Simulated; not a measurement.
The gradient vanishes at this geometry of Ge2O4.

```xyz
6

O     -1.4368    -0.8301     0.0000
O     -0.1676    -1.4993     0.0000
Ge     1.5776    -0.9573     0.0000
O      1.4508     0.8382     0.0000
Ge    -0.0413     1.8448     0.0000
O     -1.3826     0.6037     0.0000
```
Charge 0, spin multiplicity 1.

Task: A frequency calculation with B3LYP (VWN5)-D3(BJ)/def2-TZVP, restricted follows. What does it show?

Result: First-order saddle, 130i cm⁻¹. Modes (cm⁻¹): 130i, 115, 166, 226, 249, 480 (the lowest ones). The lowest imaginary mode moves mainly O1, O4, O2, O6. Stepping along it and relaxing lowers the energy by 0.227 eV: the network is kept, and the end is three-dimensional, 6 bonds (2 Ge with 2 neighbours, 4 O with 2 neighbours) (that point against this one: sorted bond angles differing by up to 21°; Ge–O–O–O torsions 80° against 0°), and the point group is then Cs (minimum). The finite-difference Hessian keeps the D3 coordination weights fixed. The multiplicity was held at 1; other spin states were not compared, and one may lie lower.
